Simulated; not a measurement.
Reactions of C$_{4}$H$_{6}$O, SMILES `C#CCOC`.

Program: an electronic-structure code. Geometries: PBE0-D4/def2-TZVP. ΔE: electronic, gas phase. CBS: MP2 limit from def2 TZ/QZ plus the TZ coupled-cluster correction, frozen cores. This one scheme is used for every species, atoms too. No spin–orbit coupling; open shells (•) take unrestricted orbitals. Spin–orbit coupling would lower the free atoms: a little for C, O. def2 core potentials past Kr. Bonds to I are less sure, by a few kJ/mol each and by 10 to 20 or more in all where they break to atoms, as the def2 sets lack core-valence functions. One conformer a species, not always the lowest.

| reaction | CCSD/CBS(def2) (kcal/mol) | CCSD(T)/CBS(def2) (kcal/mol) |
| --- | --- | --- |
| `C#CCOC` → `C#COC` + `[CH2]` (triplet) | 106.3 | 108.8 |
| `C#CCOC` + `CNCN` → `C#CN(C)CN` + dimethyl ether | 3.1 | 2.6 |
| `C#CCOC` + `O[SiH2]N[SiH3]` → `CN([SiH3])[SiH2]O` + `C#CCO` | -0.1 | -0.6 |
| `C#CCOC` + `C[Si](O)(O)F` → `CO[Si](C)(O)F` + `C#CCO` | 2.8 | 2.9 |
| `C#CCOC` → 4 C• + 6 H• + O• | 1063.2 | 1081.3 |
| `C#CCOC` → `CC1(O)C=C1` | -0.6 | -1.3 |
| `C#CCOC` + HI → `COCI` + acetylene | 0.8 | -0.4 |
| `C#CCOC` + `C#CN` → `C#CCNC#C` + CH₃OH | -2.8 | -3.0 |
| `C#CCOC` → `C#CCO` + `[CH2]` (triplet) | 90.7 | 93.2 |
| `C#CCOC` + `OCF` → `C#COCF` + dimethyl ether | 20.8 | 20.8 |

Largest T1 diagnostic: 0.013, for `C#C`.

Wall-clock times of runs on species here: PBE0-D4/def2-TZVP vibrational analysis (14 runs), 1.9 s to 2.9 min each. They ran on 2 to 4 threads of various AMD EPYC and Arm Neoverse processors (where recorded), plus one NVIDIA H100 GPU for one of the runs. Some shared hosts and GPUs; development build.
